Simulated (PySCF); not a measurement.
AlCl₂GeH₃. Atoms are numbered in the order given.

```xyz
7

Al     0.3880    -0.3315     0.3288
Cl     2.3831    -0.6443    -0.2464
Cl    -0.2307    -1.2719     2.1019
Ge    -1.1595     1.0290    -0.9983
H     -2.0175     1.9214    -0.0831
H     -0.4013     1.9213    -1.9962
H     -2.1116     0.1145    -1.7933
```
Charge 0, spin multiplicity 1.

Geometry: PBE0-D3(BJ)/def2-SVP. The structure was generated by enumeration; whether it is a known compound was not checked.

Method: PySCF with HF/def2-TZVP.

Atomic charges (e):

```
atom  Löwdin    IAO  meta-Löwdin
----  ------  -----  -----------
Al1    -0.62   0.89         0.79
Cl2     0.27  -0.39        -0.36
Cl3     0.27  -0.39        -0.36
Ge4     0.27   0.24         0.19
H5     -0.06  -0.11        -0.09
H6     -0.06  -0.12        -0.09
H7     -0.06  -0.11        -0.09
```
